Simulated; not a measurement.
CH6BClSn can be A, `ClB[CH2][SnH3]`, or B, `[BH2][SnH2][CH2]Cl`.

Gas-phase electronic energies from the program, PBE0-D4/def2-TZVP geometries. CCSD(T)/CBS adds triple-zeta CCSD(T) − MP2 to the extrapolated MP2 energy (def2 sets, frozen cores). Functionals use def2-TZVPP. B3LYP here is the variant with VWN-RPA as its local correlation; programs differ in this. Elements past krypton have def2 core potentials. For Sn outer-core shells are correlated without core-valence functions, which leaves a few kJ/mol of doubt a bond. One conformer a species, not always the lowest. Close contacts that the SMILES don't draw, and that count in the energies: Cl···B 2.10 Å in `[BH2][SnH2][CH2]Cl`.

(1) Which is lower in electronic energy at CCSD(T)/CBS, and by how much? (Best estimate.)

(2) Give E(B) − E(A) in kJ/mol with ωB97M-V, B2PLYP, B3LYP, CCSD/def2-TZVPP, CCSD(T)/def2-TZVPP, HF/def2-TZVPP, r2SCAN-D4. (An estimate is asked.)

Largest T1 diagnostic: 0.012.

Answers

(1) The calculation gave: A, by 207.2 kJ/mol.

(2) The program gave: ωB97M-V 212.2, B2PLYP 217.3, B3LYP 217.3, CCSD/def2-TZVPP 220.6, CCSD(T)/def2-TZVPP 214.2, HF/def2-TZVPP 252.2, r2SCAN-D4 212.4. None reverses the order clearly.

From PBE to PBE0 (25 % exact exchange), in def2-TZVPP and without D4, E(B) − E(A) moves by +8.8 kJ/mol. In def2-TZVPP, CCSD(T) changes the Hartree–Fock value by −37.9 kJ/mol (the triples alone add −6.3 kJ/mol) and MP2 changes it by −36.9 kJ/mol.

Wall times of runs on species here (10 atoms): PBE0-D4/def2-TZVPP single point (2 runs), 2.9 to 3 s each; B97M-V/def2-TZVPP single point, 9.5 s; PBE0-D4/def2-TZVP relaxation (2 runs), 29 to 63 s each; CCSD(T)/def2-TZVPP single point (2 runs), 2.5 to 2.6 min each. They ran on 4 threads of Arm Neoverse V1. The hosts were shared, so the times are rough. The program was a development build.
